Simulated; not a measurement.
One start relaxed at several levels (unnamed code in def2-TZVP with def2 ECPs; the program runs unrestricted): [Mo(O)2(OH)2]+, multiplicity 2.

```xyz
7

Mo     0.3906    -0.0387     0.0462
O      1.4741     0.8274    -0.9784
O      1.1985    -0.7295     1.2809
O     -0.4675    -1.1846    -0.8555
H     -0.7752    -1.9009    -1.4679
O     -0.6869     1.1628     0.7586
H     -1.1335     1.8634     1.2161
```
Charge +1, spin multiplicity 2.

Bonds are judged by distance (1.2 times the sum of covalent radii, 1.32 for bridging hydrogen, 1.5 where pieces are held stiffly; atoms across a flat four-ring of two O, N, S or halogen bridges, and doubly bridged s-block atoms, are not joined).

The multiplicity alone is fixed; the levels may sit in different spatial states.

```json
[
 {"level": "PBE", "first stationary point": "minimum", "lowering from it (kcal/mol)": "0.0", "final structure": "same bonds, four-coordinate with largest angles of 114° and 114°", "point group": "Cs", "Mo–O bonds (Å)": "1.702 to 1.825", "O–H bonds (Å)": "0.980", "lowest mode (cm⁻¹)": "162", "rough cost (core-s, shared machine)": "300"},
 {"level": "r2SCAN", "first stationary point": "minimum", "lowering from it (kcal/mol)": "0.0", "final structure": "same bonds, tetrahedral", "point group": "Cs", "Mo–O bonds (Å)": "1.668 to 1.819", "O–H bonds (Å)": "0.972", "lowest mode (cm⁻¹)": "190", "rough cost (core-s, shared machine)": "600"},
 {"level": "B3LYP (VWN5)", "first stationary point": "minimum", "lowering from it (kcal/mol)": "0.0", "final structure": "same bonds, tetrahedral", "point group": "Cs", "Mo–O bonds (Å)": "1.666 to 1.827", "O–H bonds (Å)": "0.972", "lowest mode (cm⁻¹)": "198", "rough cost (core-s, shared machine)": "700"},
 {"level": "PBE0", "first stationary point": "minimum", "lowering from it (kcal/mol)": "0.0", "final structure": "same bonds, tetrahedral", "point group": "Cs", "Mo–O bonds (Å)": "(withheld)", "O–H bonds (Å)": "(withheld)", "lowest mode (cm⁻¹)": "(withheld)", "rough cost (core-s, shared machine)": "800"}
]
```

Question: Estimate the withheld PBE0 entries.

Answer: 
- PBE0, Mo–O bonds (Å): 1.648 to 1.822
- PBE0, O–H bonds (Å): 0.969
- PBE0, lowest mode (cm⁻¹): 201

No other multiplicity that converged ends lower. Spin–orbit coupling is left out, which matters for heavy atoms.
PBE, r2SCAN: At the end point <S²> = 0.77.
B3LYP (VWN5), PBE0: At the end point <S²> = 0.78.
